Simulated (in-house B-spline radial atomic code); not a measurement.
Settings and results of a run for the lawrencium ion Lr⁷⁺ (an excited or competing configuration). Method: Dirac-Hartree-Fock, average of configuration, Fermi nucleus of rms radius 5.94651 fm. Calculated with a radial B-spline atomic code at the basis-set limit.

Command:
```bash
python run_scf.py task.json out
```
Settings (nuclear radius in fm, mass in u):
```
Z                103
configuration    [Xe] 4f14 5d10 5f10 6s2 6p5 10s1
hamiltonian      dirac
method           hf
spin_polarised   False
nucleus          fermi
rms_radius       5.94651
atomic_mass      266.11987
speed_of_light   137.035999084
```

Output (hartree, bohr):
```
 radial grid: 79 intervals, B-splines of order 8, outer radius 57.1429 bohr

 iter        energy (Eh)    residual
    1      -37651.981906    2.80e+00
    2      -37681.375192    7.84e-01
    3      -37690.280735    2.18e-01
    4      -37690.933212    8.14e-02
    5      -37690.999044    2.34e-02
    6      -37691.006876    8.05e-03
    7      -37691.007884    4.38e-04
    8      -37691.007890    1.30e-04
    9      -37691.007890    4.67e-06
   10      -37691.007890    5.40e-07

 total energy                    -37691.00789
 kinetic                           49569.2456
 electron-nucleus                -100072.4515
 electron-electron                 12812.1980

 first-order corrections (not in the total)
   Gaunt                            63.9919
   retardation                      -6.6322
   frequency dependence             -1.7359
   self-energy                      56.5765
   Uehling                         -17.0915
   Wichmann-Kroll                    1.0191
   recoil                            0.0412

 orbital      occ     eigenvalue          <r>       <r^2>       <1/r>     <1/r^3>       r_max    small
 1s1/2      2.000     -5670.8774    0.0114312  0.00018702     152.528           -    0.006498  1.67e-01
 2s1/2      2.000     -1119.4337    0.0470289  0.00269817     39.6935           -     0.04044  4.03e-02
 2p1/2      2.000     -1083.4544    0.0373898  0.00180542     39.7616           -     0.02777  4.06e-02
 2p3/2      4.000      -832.2444     0.049204  0.00295598     25.9983     53584.2     0.03821  3.25e-02
 3s1/2      2.000      -299.4153     0.123264   0.0175718     14.2065           -       0.115  1.40e-02
 3p1/2      2.000      -282.8327     0.114999   0.0155912     14.1317           -      0.1057  1.40e-02
 3p3/2      4.000      -222.7716     0.136014   0.0215618     10.4848     14022.9      0.1261  1.17e-02
 3d3/2      4.000      -197.3191     0.116664   0.0159877      10.366     2511.19     0.09615  1.15e-02
 3d5/2      6.000      -186.1375     0.122639   0.0175401     9.72758     1796.36      0.1014  1.10e-02
 4s1/2      2.000       -86.3704     0.265436   0.0797078     6.07461           -       0.255  5.30e-03
 4p1/2      2.000       -78.5606     0.262132   0.0783902     5.96948           -      0.2501  5.20e-03
 4p3/2      4.000       -61.8544     0.300675    0.102775     4.75509     3962.57      0.2876  4.34e-03
 4d3/2      4.000       -49.6521     0.293813    0.099449     4.57644     683.946      0.2742  4.11e-03
 4d5/2      6.000       -46.7257     0.304817    0.106803      4.3509     474.513      0.2846  3.90e-03
 5s1/2      2.000       -24.4118     0.538181    0.323753      2.7463           -      0.5167  1.84e-03
 5p1/2      2.000       -21.0383     0.553082    0.343526     2.63413           -       0.526  1.73e-03
 5p3/2      4.000       -16.6065     0.630734     0.44631     2.18123     1019.97      0.5981  1.41e-03
 4f5/2      6.000       -30.6614     0.286634    0.095199     4.10777     123.902      0.2365  3.53e-03
 4f7/2      8.000       -29.8449     0.291841   0.0985322     4.02359     114.131      0.2409  3.45e-03
 5d3/2      4.000       -11.5712     0.680484    0.524476     1.97293     154.436      0.6283  1.20e-03
 5d5/2      6.000       -10.8960     0.705957    0.564066     1.88365     105.089      0.6509  1.12e-03
 5f5/2      4.286        -5.1927     0.861592    0.861417     1.49966      18.797      0.7337  7.52e-04
 5f7/2      5.714        -5.0757     0.878862    0.896076     1.46643     17.0295      0.7473  7.24e-04
 6s1/2      2.000        -7.1363      1.11597     1.38462     1.22629           -       1.051  5.29e-04
 6p1/2      1.667        -5.9242       1.1905     1.57966     1.14071           -       1.113  4.72e-04
 6p3/2      3.333        -4.9477       1.3649     2.07039    0.958199     215.275       1.277  3.65e-04
 10s1/2     1.000        -0.7641       7.9027     69.3222    0.172544           -       8.673  2.99e-05
```

Cost of the run: 1.7 s on 1 thread of Arm Neoverse V2 (shared host).

For the Dirac Hamiltonian the kinetic term is c α·p + (β - 1)c².
